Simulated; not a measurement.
Consider the ligand exchange at the Si–C bond: `C[SiH2]C[SiH2]Cl` + HBr → `Cl[SiH2]Br` + `C[SiH2]C`.

Gas-phase electronic energies from the program, PBE0-D4/def2-TZVP geometries. CCSD(T)/CBS is the MP2 limit (def2-TZVPP, def2-QZVPP) plus CCSD(T) − MP2 in def2-TZVPP, frozen cores. For Br outer-core shells are correlated without core-valence functions, which leaves a few kJ/mol of doubt a bond. Scalar relativity is left out up to krypton. One conformer a species, not always the lowest.

```csv
species,MP2/CBS(def2) energy (Eh)
`C[SiH2]C[SiH2]Cl`,-1119.42719
HBr,-2573.90023
`Cl[SiH2]Br`,-3323.41140
`C[SiH2]C`,-369.94847
```

Work out ΔE.

ΔE = (-3323.41140) + (-369.94847) − (-1119.42719) − (-2573.90023) = -0.03245 Eh = -85.2 kJ/mol. CCSD(T)/CBS gives -80.8 kJ/mol.

Largest T1 diagnostic among the species: 0.010.

In def2-TZVPP, CCSD(T) changes the Hartree–Fock value by +16.1 kJ/mol (the triples alone add +1.6 kJ/mol) and MP2 changes it by +11.7 kJ/mol. The D4 term adds +5.9 kJ/mol with B3LYP and +3.7 kJ/mol with PBE0; it sums over pairs of atoms, weighted by their polarisabilities, and B3LYP, whose exchange is more repulsive, gets the larger term.

B3LYP here is the variant with VWN-RPA as its local correlation; programs differ in this.

Wall times of runs on species here (2 to 14 atoms): PBE0-D4/def2-TZVPP single point (4 runs), 0.5 to 3.8 s each on 2 threads, plus one NVIDIA H100 GPU for one of the runs; PBE0-D4/def2-TZVP vibrational analysis (3 runs), 3.5 to 87 s each on 2 threads. The processor was AMD EPYC 7R13 (where recorded). Some hosts and some GPUs were shared with other jobs. The program was a development build.
